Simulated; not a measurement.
Program: an electronic-structure code. Geometries: PBE0-D4/def2-TZVP. ΔE: electronic, gas phase. CBS: MP2 limit from def2 TZ/QZ plus the TZ coupled-cluster correction, frozen cores. This one scheme is used for every species. Functionals use def2-TZVPP. HSE06 is defined as in plane-wave codes. Each species was taken in one conformer, which may not be the lowest.

Reaction (formal exchange of groups at a C–N bond): `NC1=C[SiH2]O1` + SiH₄ → `[SiH3]C1=C[SiH2]O1` + NH₃

Problem. Is it downhill or uphill in electronic energy at CCSD(T)/CBS, and by how much? (Estimate.)

Solution. The calculation gave: Downhill: ΔE = -10.8 kJ/mol.

Problem. What do these levels give: LDA (SPW92), r2SCAN0-D4, HSE06-D4, ωB97M-V, PBE-QIDH, r2SCAN0, CAM-B3LYP, RPA@PBE/def2-TZVPP, CCSD(T)/def2-SVP, SCS-MP2/def2-TZVPP, CCSD/def2-TZVPP, CCSD(T)/def2-TZVPP? (Estimate.)

Solution. Computed: LDA (SPW92) 21.1, r2SCAN0-D4 9.4, HSE06-D4 7.4, ωB97M-V 1.8, PBE-QIDH 5.9, r2SCAN0 10.4, CAM-B3LYP 8.8, RPA@PBE/def2-TZVPP -5.3, CCSD(T)/def2-SVP 15.7, SCS-MP2/def2-TZVPP -5.3, CCSD/def2-TZVPP -3.6, CCSD(T)/def2-TZVPP -6.1 kJ/mol.

Problem. What do rigid-rotor, harmonic-oscillator terms from PBE0-D4/def2-TZVP frequencies (298.15 K, 1 bar) make of the CCSD(T)/CBS value? (Best estimate.)

Solution. The calculation gave: ΔZPE = +2.3 kJ/mol, ΔH = -5.9 kJ/mol, ΔS = 18 J/(mol·K), ΔG = -11.1 kJ/mol.

Largest T1 diagnostic among the species: 0.014.

Leaving LDA and LC-ωPBE aside and taking each functional with its dispersion term where it has one, the values, not all of them listed here, spread over 12.5 kJ/mol, from BLYP-D4 to r2SCAN0-D4. LDA lies +14.9 kJ/mol from PBE without D4. From BLYP to BHLYP (50 % exact exchange), in def2-TZVPP and without D4, ΔE moves by +8.3 kJ/mol.

Wall-clock times of runs on species here (4 to 11 atoms): BLYP-D4/def2-TZVPP single point (4 runs), 0.46 to 2.4 s each; r2SCAN0-D4/def2-TZVPP single point (4 runs), 0.86 to 5.5 s each; wB97M-V/def2-TZVPP single point (4 runs), 1.9 to 12 s each; PBE0-D4/def2-TZVP vibrational analysis (4 runs), 7.5 s to 2.8 min each. They ran on 2 to 4 threads of various AMD EPYC and Arm Neoverse processors (where recorded). Some hosts were shared with other jobs. The program was a development build.
